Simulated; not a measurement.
The numbers below are computed, except where a source is named.
The terbium ion Tb3+, 62 electrons, occupied as [Xe] 4f8 (the NIST ground configuration).

Level of theory: Dirac Kohn-Sham, PBE, spin-unpolarised, spherical densities, point nucleus; open shells fill j = l - 1/2 first (a radial shooting solver on a logarithmic mesh with Libxc functionals).

Energy parts (hartree):
| part | energy |
|---|---|
| total | -11717.3741 |
| kinetic | 12817.4204 |
| electron-nucleus | -28776.1807 |
| Hartree | 4497.6429 |
| exchange-correlation | -256.2568 |

Orbitals (lengths in bohr, moments of r in powers of bohr; <r^-3> diverges for s and p1/2):
orbital,occ.,eigenvalue (hartree),<r^-3>,<r^4>,<1/r>
1s1/2,2,-1904.985,-,1.063e-06,73.13
2s1/2,2,-316.5957,-,0.0001675,17.48
2p1/2,2,-300.8887,-,0.0001034,17.45
2p3/2,4,-273.4523,10440,0.0001370,15.35
3s1/2,2,-71.15221,-,0.006466,6.378
3p1/2,2,-64.32901,-,0.005861,6.292
3p3/2,4,-58.66581,2230,0.007235,5.759
3d3/2,4,-46.92292,375.9,0.005198,5.639
3d5/2,6,-45.68771,332.8,0.005548,5.507
4s1/2,2,-15.04388,-,0.1589,2.667
4p1/2,2,-12.37001,-,0.1802,2.559
4p3/2,4,-11.10562,498.8,0.2223,2.378
4d3/2,4,-6.70353,71.58,0.3152,2.160
4d5/2,6,-6.47442,62.44,0.3374,2.115
4f5/2,6,-1.26754,9.059,2.010,1.585
4f7/2,2,-1.23636,8.721,2.144,1.565
5s1/2,2,-2.80479,-,5.278,1.026
5p1/2,2,-2.06085,-,8.418,0.9125
5p3/2,4,-1.88356,69.22,10.63,0.8513
5d3/2,0,-0.91949,5.401,43.54,0.6024
5d5/2,0,-0.90254,4.682,46.47,0.5908
6s1/2,0,-0.83775,-,153.7,0.4178
6p1/2,0,-0.65752,-,267.8,0.3650
6p3/2,0,-0.62598,12.68,316.0,0.3497

The highest occupied level is 4f7/2 at -33.643 eV. The density falls to 0.001 e/bohr^3 at r = 3.22 bohr. Summed over all electrons, <r^2> = 34.70 bohr^2, which gives a Langevin (diamagnetic) susceptibility term of -27.5 x 10^-6 cm^3/mol.

The calculation behind this needed 0.25 s (wall time) on one thread (processor not recorded).
